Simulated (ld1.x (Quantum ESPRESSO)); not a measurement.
How hard is this Si (Z = 14) TM potential?

ld1.x (Quantum ESPRESSO) 7.5 input, shortened:

```
&input
   title='Si', zed=14., rel=1, dft='BLYP', iswitch=3,
   config='[Ne] 3s2 3p2 3d-2'
 /
 &inputp
   pseudotype=2, tm=.true., lloc=2,
   nlcc=.true., rcore=0.35
 /
3
2S  1  0   2.00   0.00  0.65  0.65  0.0
2P  2  1   6.00   0.00  0.95  0.95  0.0
3D  3  2  -2.00   0.35  0.70  0.70  0.0
 &test
   configts(1)='2s2 2p6 3s2 3p2'
 /
```

Occupied shells without a wave of their own: 3p, 3s. They enter only through the test configuration that unscreens the potential, and ld1.x also counts them in the model core charge.

The pseudo-atom Hamiltonian at the reference potential is diagonalised in spherical Bessel functions j_l(qr) that vanish at 20 bohr, with q² up to the cutoff. All-electron valence levels (Ry): 2s -10.2382, 3s -0.7853, 2p -7.0236, 3p -0.2887.

How do the lowest levels (Ry) of each channel move with the cutoff, and are there ghosts?

```
cutoff (Ry)      s #1     s #2     p #1     p #2    p #3    d #1    d #2    f #1  Σ f·Δε (mRy)
          8   -6.7510  -0.4013  -1.0288  -0.0095  0.0774  0.0490  0.1320  0.1018       44263.8
         15   -8.6078  -0.5855  -1.7572  -0.0352  0.0580  0.0488  0.1311  0.1017       35759.7
         25   -9.7125  -0.7195  -2.5912  -0.0684  0.0450  0.0488  0.1306  0.1017       28211.7
         35  -10.0211  -0.7688  -3.3937  -0.1038  0.0369  0.0487  0.1304  0.1017       22610.3
         50  -10.0770  -0.7833  -4.4181  -0.1525  0.0298  0.0487  0.1303  0.1017       16226.0
         70  -10.0890  -0.7838  -5.5653  -0.2086  0.0242  0.0487  0.1302  0.1017        9205.5
        100  -10.1507  -0.7865  -6.6262  -0.2602  0.0203  0.0487  0.1302  0.1017        2608.1
        140  -10.2148  -0.7900  -6.9742  -0.2774  0.0192  0.0487  0.1302  0.1017         350.4
        180  -10.2315  -0.7909  -7.0203  -0.2799  0.0190  0.0487  0.1302  0.1017          33.5
        260  -10.2334  -0.7910  -7.0225  -0.2800  0.0190  0.0487  0.1301  0.1017          16.0
        400  -10.2380  -0.7914  -7.0235  -0.2800  0.0190  0.0487  0.1301  0.1017           0.0
```

Result: no extra level below or beside the all-electron valence levels (s, p, d, f tested); 10 mRy is reached at 300 Ry and 1 mRy at over 300 Ry.

ld1.x takes every shell without a wave as core, so the model core holds the 3p, 3s electrons as well and exchange and correlation see them twice. This cancels in the reference configuration, but the file is broken for other ones, and its errors say nothing about a proper core correction. Its largest configuration-test error is -818 meV.

The run behind this took 1.8 s of wall time on one thread (processor not recorded).
